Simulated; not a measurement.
Stepwise reaction of `C[O][Ga]([OH])[OH]` with methanol, as a gas-phase model of exchange steps in deposition or etching. ΔE in kJ/mol.

Calculated with an electronic-structure code (gas phase, PBE0-D4/def2-TZVP geometries, no zero-point term in ΔE). CBS: MP2 limit from def2 TZ/QZ plus the TZ coupled-cluster correction, frozen cores. This one scheme is used for every species. DFT in def2-TZVPP. B3LYP here is the variant with VWN-RPA as its local correlation; programs differ in this. For Ga outer-core shells are correlated without core-valence functions, which leaves a few kJ/mol of doubt a bond. Scalar relativity is left out up to krypton. One conformer a species, not always the lowest.

```
step                                                   reaction  PBE-D4  B3LYP-D4  ωB97M-V  CCSD(T)/CBS
   1  `C[O][Ga]([OH])[OH]` + CH₃OH → `C[O][Ga]([OH])[O]C` + H₂O     5.5       4.0      6.3          2.6
   2  `C[O][Ga]([OH])[O]C` + CH₃OH → `C[O][Ga]([O]C)[O]C` + H₂O     5.5       3.8      6.3          2.7
```

Task: By hand: ΔE of the 2 steps together at CCSD(T)/CBS.

Result: (2.6) + (2.7) = 5.3 kJ/mol, or 2.7 kJ/mol a step.

In ΔE the steps differ by no more than 0.1 kJ/mol. PBE-D4 differs from CCSD(T)/CBS by 2.8 to 2.9 kJ/mol a step. Isolated molecules leave out the surface, adducts and barriers. Largest T1 diagnostic: 0.014.

Wall times of runs on species here: PBE0-D4/def2-TZVP vibrational analysis (3 runs), 0.8 s to 2.2 min each. They ran on 2 threads of AMD EPYC 7R13 (where recorded), plus one NVIDIA H100 GPU for one of the runs. Some shared hosts and GPUs; development build.
